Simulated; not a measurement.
Program: an electronic-structure code. Geometries: PBE0-D4/def2-TZVP. ΔE: electronic, gas phase. CCSD(T)/CBS adds triple-zeta CCSD(T) − MP2 to the extrapolated MP2 energy (def2 sets, frozen cores). Double bonds are as drawn, so ΔE can hold a change between cis and trans. DFT in def2-TZVPP. B3LYP here is the variant with VWN-RPA as its local correlation; programs differ in this. For Ge outer-core shells are correlated without core-valence functions, which leaves a few kJ/mol of doubt a bond. Scalar relativity is left out up to krypton. One conformer a species, not always the lowest.

Consider the formal exchange of groups at a B–C bond: `CB(F)CO` + `C/[C]([GeH3])=C\F` → `C[B](F)[GeH3]` + `C/C(=C/F)CO`.

`CB(F)CO`:

Z-matrix (Å, degrees):
```
C
B 1 1.563
H 1 1.095 2 110.0
H 1 1.095 2 109.8 3 -116.2
H 1 1.091 2 114.0 3 122.1
F 2 1.328 1 118.3 3 56.7
C 2 1.569 1 122.7 3 -123.3
O 7 1.410 2 113.2 1 -179.6
H 7 1.105 2 107.1 1 -55.4
H 7 1.105 2 107.0 1 56.4
H 8 0.959 7 108.8 2 -179.9
```

`C/[C]([GeH3])=C\F`:

Z-matrix (Å, degrees):
```
C
C 1 1.496
H 1 1.094 2 110.9
H 1 1.094 2 110.8 3 118.4
H 1 1.091 2 111.8 3 -120.8
Ge 2 1.941 1 119.8 3 -59.2
C 2 1.323 1 123.2 3 120.9
H 6 1.539 2 109.8 1 59.6
H 6 1.539 2 109.8 1 -59.3
H 6 1.537 2 109.5 1 -179.8
F 7 1.343 2 122.7 1 -0.0
H 7 1.084 2 126.0 1 180.0
```

`C[B](F)[GeH3]`:

Cartesian coordinates in Å:
```
C 0.044 0.573 1.514
B -0.414 0.600 0.028
F -1.224 1.568 -0.387
Ge 0.156 -0.807 -1.408
H 1.138 0.568 1.570
H -0.342 1.405 2.106
H -0.269 -0.370 1.978
H -1.073 -1.522 -1.999
H 1.089 -1.884 -0.824
H 0.895 -0.131 -2.579
```

`C/C(=C/F)CO`:

Z-matrix (Å, degrees):
```
C
C 1 1.494
H 1 1.095 2 110.6
H 1 1.093 2 110.4 3 -118.2
H 1 1.091 2 111.9 3 120.7
C 2 1.324 1 120.4 3 -117.8
C 2 1.499 1 117.5 3 63.2
F 6 1.343 2 122.8 1 -179.7
H 6 1.084 2 125.2 1 0.6
O 7 1.417 2 112.1 1 60.9
H 7 1.094 2 109.5 1 -55.5
H 7 1.094 2 110.6 1 -174.2
H 10 0.961 7 107.7 2 64.3
```

```csv
level,ΔE (kcal/mol),difference from CCSD(T)/CBS
PBE-D4,4.5,-1.9
r2SCAN-D4,5.8,-0.6
PBE0-D4,5.3,-1.1
B3LYP-D4,5.8,-0.6
ωB97X-V,5.9,-0.5
ωB97M-V,6.5,0.1
B2PLYP,6.4,0.0
PBE,4.5,-1.9
r2SCAN,5.8,-0.6
PBE0,5.2,-1.2
B3LYP,5.7,-0.7
HF/def2-TZVPP,7.5,1.1
MP2/def2-TZVPP,7.5,1.1
SCS-MP2/def2-TZVPP,7.3,0.9
CCSD/def2-TZVPP,6.6,0.2
CCSD(T)/def2-TZVPP,6.4,0.0
HF/def2-QZVPP,7.6,1.2
MP2/def2-QZVPP,7.6,1.2
SCS-MP2/def2-QZVPP,7.4,1.0
HF/CBS(def2),7.6,1.2
MP2/CBS(def2),7.5,1.1
CCSD/CBS(def2),6.5,0.1
CCSD(T)/CBS,6.4,0
```

Largest T1 diagnostic among the species: 0.013.

From PBE to PBE0 (25 % exact exchange), in def2-TZVPP and without D4, ΔE moves by +0.8 kcal/mol.

CCSD(T)/CBS has its own doubt, a few kJ/mol and more with outer-core shells, so smaller differences from it don't rank the levels.

Wall-clock times of runs on species here (10 to 13 atoms): PBE-D4/def2-TZVPP single point (4 runs), 1.1 to 3.1 s each; B3LYP-D4/def2-TZVPP single point (4 runs), 1.8 to 6.5 s each; B97M-V/def2-TZVPP single point (2 runs), 3 to 6.5 s each; wB97M-V/def2-TZVPP single point (4 runs), 4 to 15 s each; PBE0-D4/def2-TZVP relaxation (4 runs), 9 to 83 s each; CCSD(T)/def2-TZVPP single point (4 runs), 43 s to 6.7 min each. They ran on 4 threads of various AMD EPYC and Arm Neoverse processors. The hosts were shared, and the program was a development build.
